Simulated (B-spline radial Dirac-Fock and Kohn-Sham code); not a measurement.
## How the binding energies of Ra¹⁷⁺ add up

System: Ra¹⁷⁺ in the configuration 1s2 2s2 2p6 3s2 3p6 3d10 4s2 4p6 4d10 4f14 5s2 5p6 5d3; nuclear rms radius 5.7211 fm (A = 226).

These are calculated numbers from a radial atomic solver; the model is multi-electron Dirac-Fock with separately optimised hole states, Breit and Lamb-shift corrections added in first order. Electron correlation is not included. Energies are counted from the vacuum level.

All terms are in eV, carry their sign (relaxation lowers the binding energy) and add up to the binding energy; ⟨r⟩ is the mean radius of the orbital in the initial state.

| subshell | −ε (Koopmans) | relaxation | Breit | self-energy | vacuum polarisation | binding energy | ⟨r⟩ (bohr) |
| --- | --- | --- | --- | --- | --- | --- | --- |
| 1s | 104994.6 | -91.43 | -411.45 | -285.71 | 66.97 | 104273.0 | 0.015 |
| 2s | 19737.1 | -51.39 | -49.91 | -45.33 | 10.16 | 19600.6 | 0.060 |
| 2p1/2 | 18987.9 | -56.82 | -82.43 | -3.02 | 0.99 | 18846.6 | 0.049 |
| 2p3/2 | 15908.2 | -51.62 | -45.57 | -4.04 | -0.32 | 15806.6 | 0.059 |
| 3s | 5228.6 | -25.65 | -9.74 | -10.63 | 2.36 | 5185.0 | 0.157 |
| 3p1/2 | 4890.4 | -27.07 | -16.46 | -0.97 | 0.25 | 4846.1 | 0.148 |
| 3p3/2 | 4180.8 | -24.27 | -8.48 | -1.05 | -0.10 | 4146.9 | 0.165 |
| 3d3/2 | 3641.0 | -27.69 | -7.28 | 0.70 | -0.11 | 3606.7 | 0.143 |
| 3d5/2 | 3495.1 | -26.74 | -4.79 | 0.32 | -0.10 | 3463.8 | 0.148 |
| 4s | 1575.4 | -8.01 | -2.25 | -2.78 | 0.62 | 1563.0 | 0.343 |
| 4p1/2 | 1423.9 | -8.10 | -3.84 | -0.20 | 0.06 | 1411.8 | 0.342 |
| 4p3/2 | 1240.2 | -6.75 | -1.74 | -0.22 | -0.03 | 1231.4 | 0.376 |
| 4d3/2 | 995.2 | -6.99 | -1.24 | 0.20 | -0.03 | 987.2 | 0.375 |
| 4d5/2 | 960.7 | -6.58 | -0.66 | 0.11 | -0.03 | 953.6 | 0.386 |
| 4f5/2 | 640.2 | -7.12 | -0.05 | 0.17 | -0.02 | 633.2 | 0.379 |
| 4f7/2 | 631.7 | -6.90 | 0.21 | 0.14 | -0.02 | 625.1 | 0.384 |
| 5s | 581.3 | -1.10 | -0.57 | -0.71 | 0.16 | 579.0 | 0.711 |
| 5p1/2 | 518.0 | -1.06 | -0.91 | -0.04 | 0.01 | 516.0 | 0.736 |
| 5p3/2 | 472.3 | -0.83 | -0.40 | -0.04 | -0.01 | 471.0 | 0.797 |
| 5d | 378.2 | -0.62 | -0.16 | 0.04 | -0.01 | 377.5 | 0.883 |

For the deepest level, K (1s), the Breit terms make up -0.395 % of the binding energy, QED -0.210 % and orbital relaxation -0.088 %.

Spin-orbit splittings: 2p 3040.0 eV, 3p 699.2 eV, 3d 142.9 eV, 4p 180.4 eV, 4d 33.62 eV, 4f 8.11 eV, 5p 44.94 eV.

Going to the tabulated ground configuration of the next ion removes an electron from O4,5 (5d), computed at 377.5 eV. NIST lists 382 ± 3 eV as the ionisation energy of this species (theoretical), +4.53 eV from the computed value. Where a p, d or f shell is open in either ion the computed value averages over both j values and all terms, while the table refers to the lowest levels; that difference holds spin-orbit splitting (largest in heavy or highly charged ions), term energies where several electrons share open shells, and correlation, and it can reach 10 % or more.
